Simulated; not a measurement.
A set of 12 reactions (isomerisation), with CCSD(T)/CBS values in kJ/mol:

| reaction | ΔE |
| --- | --- |
| `C[SiH](Cl)C#CO` → `C#C[SiH](Cl)OC` | -92.1 |
| `C=NB[SiH3]` → `CB1N[SiH2]1` | -90.4 |
| `ClB1CCO1` → `O=CCBCl` | 119.3 |
| `B/C=C(/N)F` → `BC(=N)CF` | 86.6 |
| `CNC(O)O` → `COC(N)O` | 10.8 |
| `CC[SiH]` → `C[Si]C` | -57.1 |
| `C1N[SiH2]1` → `N=C[SiH3]` | -4.9 |
| `[ZnH][C]1=C[SiH2]1` → `C=[C]1[SiH2][Zn]1` | 100.9 |
| `NC1(F)BO1` → `OC1(F)BN1` | 42.9 |
| `BN1C[SiH2]1` → `NB1C[SiH2]1` | -14.5 |
| `CB[SiH]([SiH3])Cl` → `[SiH3]C([SiH3])BCl` | -42.3 |
| `CN=C=CCl` → `ClC1=NCC1` | -48.2 |

Gas-phase electronic energies from the program, PBE0-D4/def2-TZVP geometries. CBS: MP2 limit from def2 TZ/QZ plus the TZ coupled-cluster correction, frozen cores. DFT in def2-TZVPP. Scalar relativity is left out up to krypton. One conformer a species, not always the lowest.

Task: Give the mean, mean absolute and largest difference (level minus CCSD(T)/CBS, kJ/mol) for: PBE-D4, r2SCAN-D4, PBE0-D4, ωB97X-V, ωB97M-V, r2SCAN, HF/def2-TZVPP, MP2/def2-TZVPP, SCS-MP2/def2-TZVPP, CCSD/def2-TZVPP, CCSD(T)/def2-TZVPP, MP2/def2-QZVPP, HF/CBS(def2), CCSD/CBS(def2). (Estimate.)

Result: Computed: 
```json
{"level": "PBE-D4", "mean": "5.1", "mean absolute": "12.8", "largest": "31.0"}
{"level": "r2SCAN-D4", "mean": "5.2", "mean absolute": "8.9", "largest": "27.7"}
{"level": "PBE0-D4", "mean": "5.1", "mean absolute": "8.6", "largest": "26.4"}
{"level": "ωB97X-V", "mean": "5.0", "mean absolute": "6.1", "largest": "34.2"}
{"level": "ωB97M-V", "mean": "3.5", "mean absolute": "5.4", "largest": "22.8"}
{"level": "r2SCAN", "mean": "5.3", "mean absolute": "9.1", "largest": "27.7"}
{"level": "HF/def2-TZVPP", "mean": "3.4", "mean absolute": "15.4", "largest": "40.3"}
{"level": "MP2/def2-TZVPP", "mean": "1.5", "mean absolute": "7.4", "largest": "18.1"}
{"level": "SCS-MP2/def2-TZVPP", "mean": "1.0", "mean absolute": "5.9", "largest": "18.5"}
{"level": "CCSD/def2-TZVPP", "mean": "0.7", "mean absolute": "3.6", "largest": "12.9"}
{"level": "CCSD(T)/def2-TZVPP", "mean": "-0.3", "mean absolute": "2.4", "largest": "5.6"}
{"level": "MP2/def2-QZVPP", "mean": "1.7", "mean absolute": "7.9", "largest": "18.5"}
{"level": "HF/CBS(def2)", "mean": "3.5", "mean absolute": "15.6", "largest": "41.0"}
{"level": "CCSD/CBS(def2)", "mean": "1.0", "mean absolute": "2.3", "largest": "13.2"}
```

The largest T1 diagnostic in the set is 0.022, for `C=[C]1[SiH2][Zn]1` (customary mark 0.02).

CCSD(T)/CBS is a level of theory with its own doubt, and the functionals carry their triple-zeta basis error, so these figures describe this set and don't rank the functionals.

Wall-clock times of runs on species here (8 to 13 atoms): PBE-D4/def2-TZVPP single point (24 runs), 1.4 to 9 s each on 2 to 4 threads, plus one NVIDIA H100 GPU for one of the runs; wB97X-V/def2-TZVPP single point (24 runs), 3.6 to 20 s each on 2 to 4 threads, plus one NVIDIA H100 GPU for one of the runs; MP2/def2-QZVPP single point (22 runs), 11 to 58 s each on 2 to 4 threads, plus one NVIDIA H100 GPU for one of the runs; PBE0-D4/def2-TZVP vibrational analysis (17 runs), 47 s to 5.1 min each on 2 to 4 threads. They ran on various AMD EPYC, Arm Neoverse and Intel Xeon processors (where recorded). Some hosts and some GPUs were shared, so the times are rough. The program was a development build.
